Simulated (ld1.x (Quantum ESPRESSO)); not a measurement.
Which change was made? (Pa, TM)

| Property | Result |
| --- | --- |
| Element | Pa |
| Generator | ld1.x (Quantum ESPRESSO) 7.5 |
| Type | norm-conserving Troullier–Martins (Kleinman–Bylander form) |
| Functional | PBE |
| Relativity | scalar-relativistic |
| Frozen core | [Rn] |
| Valence charge | 5 |
| Reference configuration | 5f2 6d1 7s1.5 7p0.5 |
| Partial waves | 7p (bound): rc 3.90 bohr; 6d (bound): rc 4.20 bohr; 5f (bound): rc 1.45 bohr; 7s (bound): rc 2.65 bohr |
| Local potential | the s channel |
| Core correction | none |

Cutoffs, loose and tight: the cutoffs (Ry, on a coarse ladder) from which the occupation-weighted sum of valence levels, in a spherical-Bessel basis at the reference potential, stays within 10 and 1 mRy of its value at 400 Ry. They do not see the model core or the augmentation charge, which bear on the density cutoff. Test errors are all-electron minus pseudo excitation energies from the reference, over the configurations 5f2 6d1 7s2 7p0; 5f2 6d1 7s1 7p0; 5f2 6d1 7s0 7p0; 5f2 6d1.5 7s1.5 7p0; 5f1 6d2 7s1 7p0; 5f2 6d1 7s0 7p2; 5f2 6d1 7s1 7p1; variants that change the core or the reference have their own tests. The largest error is taken over the tests solved by every variant that gives reliable tests at all, those not shown here included: 5f2 6d1 7s0 7p0; 5f2 6d1 7s0 7p2; 5f2 6d1 7s1 7p0; 5f2 6d1 7s1 7p1; 5f2 6d1 7s2 7p0; 5f2 6d1.5 7s1.5 7p0.

The base gives: outcome: generated; cutoff, loose: 100 Ry; cutoff, tight: 110 Ry; bound ghosts: none; largest test error (meV): +155.

**Question.** After one change the result is: outcome: failed: run_pseudo: Errors in PS-KS equation. Which change was it?
A. core [Xe] 4f14 5d10, valence charge 13; reference 5f2 6s2 6p6 6d2 7s1 7p0; waves now 6p (bound): rc 2.80 bohr; 6d (bound): rc 2.70 bohr; 5f (bound): rc 1.55 bohr; 6s (bound): rc 2.05 bohr
B. wave 7p (bound): rc 3.90 bohr becomes 7p (bound): rc 3.44 bohr
C. wave 7s (bound): rc 2.65 bohr becomes 7s (bound): rc 1.60 bohr

**Answer.** A. The others give: wave 7p (bound): rc 3.90 bohr becomes 7p (bound): rc 3.44 bohr → outcome: generated; cutoff, loose: 100 Ry; cutoff, tight: 110 Ry; bound ghosts: p; largest test error (meV): +152 | wave 7s (bound): rc 2.65 bohr becomes 7s (bound): rc 1.60 bohr → outcome: generated; cutoff, loose: 100 Ry; cutoff, tight: 140 Ry; bound ghosts: s (extra level of the local part), p; largest test error (meV): +174.

Time and hardware: 4 timed runs behind this (1 unconverged or failed) lasted 0.97 to 4.6 s of wall time each, on one thread (processor not recorded).
